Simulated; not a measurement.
Input (SVWN5/def2-TZVP):

Input:
```yaml
crystal:
  periodic: [false, false, false]
  atoms:
    - {symbol: In, position_ang: [0.00000000, 0.00000000, 0.00000000]}
    - {symbol: O, position_ang: [-0.00000000, -0.00000000, -1.87774827]}
    - {symbol: O, position_ang: [0.00000000, 0.00000000, 1.87774827]}
basis:
  gaussian:
    orbitals: def2-TZVP
hamiltonian:
  xc: {name: SVWN5}
magnetization: {spin_polarized: true, initial_magnetization: 1}
relax: {f_tol: 0.003, max_steps: 100}
```

Output:

```
Functional definition: SVWN5
integrals: 0.03 GiB planned
690 factors; their error is unknown
mean field: 0.32 GiB planned
mean field evaluation 1: about -9216.1109 eV, gradient 6.0e1 eV
mean field evaluation 2: about -9086.8515 eV, gradient 1.6e2 eV
mean field evaluation 4: about -9229.2466 eV, gradient 7.8e0 eV
mean field evaluation 8: about -9229.4598 eV, gradient 2.9e0 eV
mean field evaluation 16: about -9229.4848 eV, gradient 5.3e-4 eV
mean field evaluation 32: about -9229.3837 eV, gradient 5.5e0 eV
mean field -9229.48484316 eV, -339.1773120167 hartree, gradient 1.2e-5 eV, S^2 0.761250; 6 other end points of the search recorded, 0 dependent functions left out
the calculation of the forces begins
reference -9229.48489886 eV, -339.1773140635 hartree; 19, 18 occupied and 93, 94 virtual orbitals, 690 factors
relax step   1: F+E_penalty+E_count = -9229.48484316 eV  Δ(F+E_penalty+E_count) = +0.000e0 eV  max|allowed force component| = 5.875e-1 eV/Å  Δτ_max = 0.0000 Å  (162 SCF iters, accepted)
these checks for a lower state are left out or cut short: starts, cluster_reference, orbital_swaps, neighbouring_geometries, increment
integrals: 0.03 GiB planned
690 factors; their error is unknown
mean field: 0.32 GiB planned
mean field evaluation 64: about -9229.4979 eV, gradient 9.0e-2 eV
mean field -9229.49786497 eV, -339.1777905592 hartree, gradient 1.7e-5 eV, S^2 0.760875; 0 other end points of the search recorded, 0 dependent functions left out
the calculation of the forces begins
reference -9229.49792100 eV, -339.1777926184 hartree; 19, 18 occupied and 93, 94 virtual orbitals, 690 factors
relax step   2: F+E_penalty+E_count = -9229.49786497 eV  Δ(F+E_penalty+E_count) = -1.302e-2 eV  max|allowed force component| = 1.332e-1 eV/Å  Δτ_max = 0.0179 Å  (34 SCF iters, accepted)
these checks for a lower state are left out or cut short: starts, cluster_reference, orbital_swaps, neighbouring_geometries, increment
integrals: 0.03 GiB planned
690 factors; their error is unknown
mean field: 0.32 GiB planned
mean field -9229.49852383 eV, -339.1778147719 hartree, gradient 1.7e-5 eV, S^2 0.760769; 0 other end points of the search recorded, 0 dependent functions left out
the calculation of the forces begins
reference -9229.49857996 eV, -339.1778168346 hartree; 19, 18 occupied and 93, 94 virtual orbitals, 690 factors
relax step   3: F+E_penalty+E_count = -9229.49852383 eV  Δ(F+E_penalty+E_count) = -6.589e-4 eV  max|allowed force component| = 3.870e-3 eV/Å  Δτ_max = 0.0051 Å  (33 SCF iters, accepted)
these checks for a lower state are left out or cut short: starts, cluster_reference, orbital_swaps, neighbouring_geometries, increment
integrals: 0.03 GiB planned
690 factors; their error is unknown
mean field: 0.32 GiB planned
mean field -9229.49852424 eV, -339.1778147872 hartree, gradient 1.6e-5 eV, S^2 0.760774; 0 other end points of the search recorded, 0 dependent functions left out
the calculation of the forces begins
reference -9229.49858037 eV, -339.1778168497 hartree; 19, 18 occupied and 93, 94 virtual orbitals, 690 factors
relax step   4: F+E_penalty+E_count = -9229.49852424 eV  Δ(F+E_penalty+E_count) = -4.160e-7 eV  max|allowed force component| = 1.889e-3 eV/Å  Δτ_max = 0.0002 Å  (23 SCF iters, accepted)
integrals: 0.03 GiB planned
690 factors; their error is unknown
mean field: 0.32 GiB planned
mean field evaluation 96: about -9229.4820 eV, gradient 2.5e0 eV
mean field evaluation 128: about -9229.4985 eV, gradient 1.8e-5 eV
mean field -9229.49852424 eV, -339.1778147872 hartree, gradient 1.6e-5 eV, S^2 0.760774; 9 other end points of the search recorded, 0 dependent functions left out
the calculation of the forces begins
reference -9229.49858037 eV, -339.1778168497 hartree; 19, 18 occupied and 93, 94 virtual orbitals, 690 factors
Total energy: -9229.49858037 eV, -339.1778168497 hartree
Atom 0 at     0.000000     0.000000     0.000000 Å, force    -0.000000     0.000000     0.000000 eV/Å
Atom 1 at    -0.000000    -0.000000    -1.855003 Å, force     0.000000    -0.000000     0.001889 eV/Å
Atom 2 at    -0.000000    -0.000000     1.855003 Å, force    -0.000000    -0.000000    -0.001889 eV/Å
Dipole moment:     0.000000     0.000000     0.000000 e Å
```
